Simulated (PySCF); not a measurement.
Geometry:
```json
{"atom": "N1", "x (Å)": "3.747", "y (Å)": "-0.948", "z (Å)": "-0.019"}
{"atom": "C2", "x (Å)": "2.641", "y (Å)": "-0.652", "z (Å)": "-0.013"}
{"atom": "C3", "x (Å)": "1.262", "y (Å)": "-0.295", "z (Å)": "-0.006"}
{"atom": "C4", "x (Å)": "0.373", "y (Å)": "-1.415", "z (Å)": "-0.077"}
{"atom": "C5", "x (Å)": "-0.981", "y (Å)": "-1.397", "z (Å)": "-0.088"}
{"atom": "C6", "x (Å)": "-1.852", "y (Å)": "-0.273", "z (Å)": "-0.034"}
{"atom": "C7", "x (Å)": "-1.560", "y (Å)": "1.043", "z (Å)": "0.042"}
{"atom": "C8", "x (Å)": "-0.282", "y (Å)": "1.753", "z (Å)": "0.094"}
{"atom": "O9", "x (Å)": "-0.274", "y (Å)": "2.974", "z (Å)": "0.161"}
{"atom": "C10", "x (Å)": "0.991", "y (Å)": "1.035", "z (Å)": "0.066"}
{"atom": "H11", "x (Å)": "0.864", "y (Å)": "-2.379", "z (Å)": "-0.126"}
{"atom": "H12", "x (Å)": "-1.477", "y (Å)": "-2.358", "z (Å)": "-0.146"}
{"atom": "H13", "x (Å)": "-2.905", "y (Å)": "-0.528", "z (Å)": "-0.059"}
{"atom": "H14", "x (Å)": "-2.392", "y (Å)": "1.738", "z (Å)": "0.072"}
{"atom": "H15", "x (Å)": "1.839", "y (Å)": "1.710", "z (Å)": "0.113"}
```

Geometry: GFN2-xTB; GIAO shifts from PySCF, gas phase, non-relativistic, averaged over equivalent atoms.

At PBE0/MINI (55 basis functions, 6.2 s wall time on 1 thread of an Arm Neoverse V2, shared host):
| atoms | δ (ppm) |
| --- | --- |
| N1 | 320.3 |
| C10 | 132.6 |
| C7 | 132.1 |
| C8 | 122.1 |
| C4 | 119.2 |
| C5 | 119.0 |
| C6 | 112.3 |
| C3 | 97.1 |
| C2 | 87.5 |
| O9 | 887.3 |
| H15 | 8.90 |
| H14 | 8.76 |
| H13 | 8.08 |
| H12 | 7.98 |
| H11 | 7.92 |

Chemical shifts δ = σref − σ; ¹⁵N (σref 301.52) vs NH3; TMS for ¹³C (σref 226.73) and ¹H (σref 30.72); ¹⁷O (σref 376.35) against H2O, all at this level.

Question: Predict the values at PBE/pcSseg-1 on the same geometry.

Answer: 
```csv
atoms,δ at PBE/pcSseg-1,change
N1,321.1,+0.8
C10,157.5,+24.9
C7,157.6,+25.5
C8,183.7,+61.6
C4,141.1,+21.9
C5,141.5,+22.5
C6,137.3,+25.0
C3,122.2,+25.1
C2,124.6,+37.1
O9,658.8,-228.5
H15,7.37,-1.53
H14,7.20,-1.56
H13,7.10,-0.98
H12,7.04,-0.94
H11,7.03,-0.89
```

Referencing at the same level of theory: NH3 for ¹⁵N (σ = 267.34 ppm); ¹³C (σ = 182.62 ppm), ¹H (σ = 31.64 ppm) against TMS; ¹⁷O (σ = 336.32 ppm) vs H2O.

The largest change is at O9 (carbonyl oxygen). Cost: 195 basis functions, 40 s wall time on 1 thread of an Arm Neoverse V2, shared host. The order of the carbon signals changes between the two levels.

Unscaled 17O shifts of doubly bonded oxygen tend to come out too high, by tens of ppm or more. Experimental scales use liquid or dissolved standards, which lie at an offset from isolated NH3 (liquid NH3: subtract about 20 ppm) and H2O (liquid H2O: subtract about 36 ppm). Unscaled 15N shifts of sp2 nitrogen often come out too high even then, by a few to some tens of ppm.
